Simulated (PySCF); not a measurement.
C4H10O, singlet, at a GFN2-xTB geometry; M06/STO-3G in PySCF.

Starting point, a job that works:

PySCF was given this input:
```python
from pyscf import gto, scf, dft

mol = gto.M(
    atom='''
C    -2.50952667   -0.11271046    0.13381353
C    -1.18241311   -0.05565564   -0.61255972
C     0.00006199    0.00132060    0.34916149
C     1.33492427    0.05877013   -0.38525329
O     2.37065623    0.10911372    0.57317068
H    -2.55146089   -0.99462734    0.76884867
H    -3.34093224   -0.15286017   -0.56605456
H    -2.63091770    0.76660652    0.76220143
H    -1.16625082    0.82520369   -1.25876653
H    -1.08678075   -0.93632417   -1.25211817
H    -0.07888728    0.88179725    0.98877387
H     0.00049772   -0.87784502    0.99541510
H     1.36587285    0.94922887   -1.03103334
H     1.44614708   -0.83012390   -1.02431772
H     3.21918334    0.14568675    0.12071370
''',
    basis='sto-3g',
    verbose=4,
)

mf = dft.RKS(mol)
mf.xc = 'm06'
mf.kernel()
```

It converges to -230.48921 Eh.

Edit:
```diff
+O     2.37065623    0.10911372    0.57317068
```

Task: What happens when this is run?

Result: The line of atom 5 was pasted twice. The program stops before any SCF cycle: `RuntimeError: Ill geometry`.

Edit:
```diff
-H    -2.63091770    0.76660652    0.76220143
+H    -2.56415263    0.28298218    0.41658808
```

Task: Predict the outcome of the edited job.

Result: Atom 8 was placed far too close to atom 1. The run ends without an error, but with the wrong result: -229.38496 Eh against -230.48921 Eh for the correct input (692.9 kcal/mol). Signs: nuclear repulsion 189.91 Eh in place of 185.58 Eh.

Edit:
```diff
     basis='sto-3g',
+    charge=1,
 )
```

Task: What happens when this is run?

Result: The charge was typed as 1. The program stops before any SCF cycle: `RuntimeError: Electron number 41 and spin 0 are not consistent`.

Edit:
```diff
 mf = dft.RKS(mol)
-mf.xc = 'm06'
+mf.functional = 'm06'
 mf.kernel()
```

Task: What does the program do after this edit?

Result: The functional was set on a name that is no attribute, so the default LDA ran. The run ends without an error, but with the wrong result: -228.64089 Eh against -230.48921 Eh for the correct input (1159.8 kcal/mol). Signs: functional in use LDA,VWN in place of m06.
